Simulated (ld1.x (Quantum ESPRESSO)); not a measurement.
# Pseudopotential generation for Pb: PAW, BP86, scalar-relativistic.

The input file (ld1.x (Quantum ESPRESSO) 7.5):

```
&input
   title='Pb', zed=82., rel=1, dft='BP', iswitch=3,
   config='[Xe] 4f14 5d10 6s1 6p3',
   nld=3, rlderiv=2.65, eminld=-4.0, emaxld=5.0, deld=0.02
 /
 &inputp
   pseudotype=3, lpaw=.true., tm=.true., lloc=-2, rcloc=1.40,
   nlcc=.true., rcore=0.90,
   which_augfun='PSQ', rmatch_augfun=0.85,
   file_pseudopw='Pb.UPF', file_wfcaegen='ae.wfc', file_wfcncgen='nc.wfc', file_beta='beta', file_chi='chi', file_wfcusgen='us.wfc'
 /
6
6S  1  0   1.00   0.00  1.30  1.55  0.0
6S  1  0   0.00   0.45  1.30  1.55  0.0
6P  2  1   3.00   0.00  2.15  2.45  0.0
6P  2  1   0.00   0.05  2.15  2.45  0.0
5D  3  2  10.00   0.00  1.00  1.35  0.0
5D  3  2   0.00  -0.75  1.00  1.35  0.0
 &test
   configts(1)='5d10 6s1 6p3'
 /
```

Command:

```bash
ld1.x < Pb.in > Pb.out
```

Output (shortened: banner, matrices, multipoles, cross overlaps and the repeated all-electron block are left out):

```
[... start of the log left out ...]
       Setting wfc to zero for this iteration
       (This warning will only be printed once per wavefunction)

       Zero norm: self consistency problem; state:  2 (l=  0, j=0.0)
       Zero norm: self consistency problem; state:  2 (l=  0, j=0.0)
       Zero norm: self consistency problem; state:  2 (l=  0, j=0.0)
       Zero norm: self consistency problem; state:  2 (l=  0, j=0.0)
       Zero norm: self consistency problem; state:  2 (l=  0, j=0.0)
       Zero norm: self consistency problem; state:  2 (l=  0, j=0.0)
       Zero norm: self consistency problem; state:  2 (l=  0, j=0.0)
       Zero norm: self consistency problem; state:  2 (l=  0, j=0.0)
       Zero norm: self consistency problem; state:  2 (l=  0, j=0.0)
       Zero norm: self consistency problem; state:  2 (l=  0, j=0.0)
       Zero norm: self consistency problem; state:  2 (l=  0, j=0.0)
       Zero norm: self consistency problem; state:  2 (l=  0, j=0.0)
       Zero norm: self consistency problem; state:  2 (l=  0, j=0.0)
       Zero norm: self consistency problem; state:  2 (l=  0, j=0.0)
       Zero norm: self consistency problem; state:  2 (l=  0, j=0.0)
       Zero norm: self consistency problem; state:  2 (l=  0, j=0.0)
       Zero norm: self consistency problem; state:  2 (l=  0, j=0.0)
       Zero norm: self consistency problem; state:  2 (l=  0, j=0.0)
       Zero norm: self consistency problem; state:  2 (l=  0, j=0.0)
       Zero norm: self consistency problem; state:  2 (l=  0, j=0.0)
       Zero norm: self consistency problem; state:  2 (l=  0, j=0.0)
       Zero norm: self consistency problem; state:  2 (l=  0, j=0.0)
       Zero norm: self consistency problem; state:  2 (l=  0, j=0.0)
       Zero norm: self consistency problem; state:  2 (l=  0, j=0.0)
       Zero norm: self consistency problem; state:  2 (l=  0, j=0.0)
       Zero norm: self consistency problem; state:  2 (l=  0, j=0.0)

 %%%%%%%%%%%%%%%%%%%%%%%%%%%%%%%%%%%%%%%%%%%%%%%%%%%%%%%%%%%%%%%%%%%%%%%%%%%%%%
     Error in routine run_pseudo (1):
     Errors in PS-KS equation
 %%%%%%%%%%%%%%%%%%%%%%%%%%%%%%%%%%%%%%%%%%%%%%%%%%%%%%%%%%%%%%%%%%%%%%%%%%%%%%

     stopping ...
```

The run stopped because the pseudo-atom solver did not find the valence states with the expected number of nodes, which is the usual sign of a ghost state.

The run took about 0.8 s on one core of a shared server CPU.
